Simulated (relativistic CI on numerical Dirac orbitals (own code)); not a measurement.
One change at a time: Rf42+

Base calculation: Dirac-Coulomb-Breit CI, KLI orbitals optimised for each configuration, a model potential for QED, unscaled Slater integrals.

Configuration list (outside the closed core [Kr] 4d10): 4f¹⁴5s², 4f¹⁴5s5p, 4f¹⁴5s5d, 4f¹⁴5s5f, 4f¹⁴5p5d, 4f¹⁴5s5g, 4f¹³5s²5p, 4f¹⁴5p², 4f¹³5p³, 4f¹⁴5d², 4f¹³5p5d², 4f¹⁴5f², 4f¹³5p5f², 4f¹⁴5p5f, 4f¹³5p²5f. Double excitations out of closed p, d and f shells are left out; levels of such configurations are missing from the list, as are those of other unlisted configurations, and high levels can miss mixing partners.

The lowest level and the first level of each name with at least 55 % of one term (blank where a level has no safe partner in the second run):

```
        Level  Base (eV)  Shift (eV)
  4f¹⁴5s² ¹S0      0.000       0.000
4f¹⁴5s5p ³P°0     84.541     -18.073
4f¹⁴5s5p ³P°1     91.338     -24.870
  4f¹⁴5p² ³P0    191.121     -44.630
4f¹⁴5s5p ³P°2    252.359    -185.891
4f¹⁴5s5p ¹P°1    265.300    -180.376
  4f¹⁴5p² ³P1    352.488    -205.997
  4f¹⁴5p² ¹D2    353.872            
4f¹³5s²5p ³D3    381.472    +256.951
 4f¹⁴5s5d ³D1    401.880    -195.048
 4f¹⁴5s5d ³D2    404.639    -197.807
4f¹³5s²5p ³G3    405.675    +234.357
 4f¹⁴5s5d ³D3    431.751    -224.918
 4f¹⁴5s5d ¹D2    437.777    -219.751
```

At this charge energies of transitions that change n are usually good to better than 1 %, and those within a shell (Δn = 0) to a few per cent.

**Question.** One thing was changed in a second run, which moved the levels as shown. Which?
A. configuration mixing switched off
B. Breit term removed
C. non-relativistic limit
D. QED terms removed

**Answer.** C. Non-relativistic limit. Without relativity the fine structure collapses and s electrons lose their extra binding.

LS names give the leading component of a level, which can be under half, so a name can repeat, a term be missing and a line seem to break the LS rules.

Time and hardware: of two timed runs behind this, the shorter took 1.8 s of wall time and the longer 2.9 s, on one thread of Arm Neoverse N1. The hosts were shared with other jobs, which can slow a run.
